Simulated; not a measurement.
PBE against CCSD(T) for [BFH]+. Each level is taken at its own relaxed geometries (where no basis is named, def2-TZVP; correlated levels with the program's default frozen cores; DFT functionals carry a dispersion term only where D3 is named; B3LYP without a tag has the VWN-RPA local term).

The structure compared is the lowest at CCSD(T) among those that both levels reach and that pass the checks made (modes over 15 cm⁻¹, clear bonding, no singlet with degenerate open orbitals and, where defined, T1 under 0.022 for singlets or 0.03 for open shells and <S²> within 0.1 of the pure value). Its geometry at CCSD(T):

```xyz
3

B     -0.0129    -0.0005    -0.0003
F      1.2038     0.0430     0.0307
H     -1.1909    -0.0425    -0.0303
```
Charge +1, spin multiplicity 1.

```
quantity                                              B3LYP/6-31G*  HF/6-31G*  HF/STO-3G    PBE  r2SCAN  B3LYP (VWN5)   PBE0  CCSD(T)  PBE − CCSD(T)
----------------------------------------------------  ------------  ---------  ---------  -----  ------  ------------  -----  -------  -------------
mean B–H bond of the singlet (Å)                             1.180      1.168      1.181  1.187   1.178         1.177  1.181    1.179         +0.008
mean F–B bond of the singlet (Å)                             1.221      1.208      1.215  1.223   1.216         1.215  1.212    1.218         +0.005
highest mode of the singlet (cm⁻¹)                            2889       3030       3249   2778    2848          2844   2841     2854            -76
harmonic zero-point energy of the singlet (kcal/mol)          8.56       9.07       9.48   8.29    8.51          8.53   8.53     8.54          -0.25
```

Singlets are unrestricted at B3LYP/6-31G*, HF/6-31G*, HF/STO-3G, PBE, r2SCAN, B3LYP (VWN5), PBE0, CCSD(T). CCSD(T) started from a stationary point reached with PBE0/def2-TZVP. Only some starts were tried; other isomers or loose complexes may lie lower. Multiplicity 3 is left out (loose pieces at PBE). Modes are matched by rank, not by symmetry. 

CCSD(T) is a level with limits of its own, so these are differences from it and not errors. Differences are taken before rounding.
Bonds are judged by distance (1.2 times the sum of covalent radii, 1.32 for bridging hydrogen, 1.5 where pieces are held stiffly; atoms across a flat four-ring of two O, N, S or halogen bridges, and doubly bridged s-block atoms, are not joined).
